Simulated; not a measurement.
A barrier at the coupled-cluster level

Start structure (AlBH₄OF₂, closed shell), relaxed at PBE0-D4/def2-TZVP:

Al1  (-1.266, -0.253, -0.169)
O2  (0.434, -0.925, 0.139)
H3  (-1.632, -0.285, -1.701)
H4  (-2.231, -0.431, 1.059)
B5  (0.914, 0.519, 0.279)
H6  (-0.254, 1.167, 0.143)
F7  (1.719, 0.852, -0.757)
F8  (1.373, 0.776, 1.517)
H9  (0.942, -1.421, -0.510)
(Å)

The step: AlH₃O ([OH][AlH2]) + BHF₂ ([F][BH][F]) → BHOF₂ ([OH][B]([F])[F]) + AlH₃ (still joined by a long Al–O bond); dative contacts that become bonds: Al1–H6, O2–B5; bonds broken: B5–H6; bonds weakened to dative contacts: Al1–O2. Program: an electronic-structure code. Basis: def2-TZVPP and def2-QZVPP. Cores are frozen in the correlated methods. Extrapolation: Hartree–Fock as exp(−7.88 √X), correlation as X^−2.97. Energies below are by CCSD(T) at an estimated basis limit (MP2 extrapolated from triple and quadruple zeta, plus CCSD(T) − MP2 in triple zeta).

Q: What are the electronic barrier and the energy of the step, from the start structure to the end structure? (To be estimated.)

A: By the calculation: Barrier 0.450 eV; step energy 0.375 eV (uphill); reverse barrier, their difference, 0.075 eV. Barrier and step energy count from the start structure, the reverse barrier from the end structure.

The saddle point: One imaginary mode of 85i cm⁻¹.
```json
{"pair": "Al1–H6", "start (Å)": "1.77", "saddle (Å)": "1.61", "end (Å)": "1.59"}
{"pair": "O2–B5", "start (Å)": "1.53", "saddle (Å)": "1.39", "end (Å)": "1.37"}
{"pair": "Al1–O2", "start (Å)": "1.85", "saddle (Å)": "2.09", "end (Å)": "2.08"}
{"pair": "B5–H6", "start (Å)": "1.34", "saddle (Å)": "2.46", "end (Å)": "3.58"}
```

Zero-point energy (harmonic, PBE0-D4): ZPE is 1.328 eV at the start and 1.262 eV at the saddle, so the barrier goes from 0.450 to 0.384 eV.

First-order rate constant out of the start structure at 698 K by transition-state theory, with harmonic vibrational free energies alone and no tunnelling: ΔA‡ = 0.384 eV, so k = (kB T/h) exp(−ΔA‡/kB T) ≈ 10^10 s⁻¹ (an order of magnitude at best: rotation, the number of equivalent paths and anharmonicity are left out).

T1 diagnostic: at most 0.013.

Ligand swaps between two centres remove the fluorinated layer in thermal atomic layer etching, and scramble precursors in the gas phase.

Labels in which every atom is bracketed show which atoms are joined, not bond orders.

For scale, one of the runs: CCSD(T)/def2-TZVPP, 222 basis functions, launched by `dft run in.yaml --threads 4 --pin off --events-out ev --progress --plain --max-ram 9574MiB`. Hardware: 4 CPU threads of an Intel Xeon Platinum 8375C, shared host. Wall time 54 s; peak host memory 3.7 GiB.
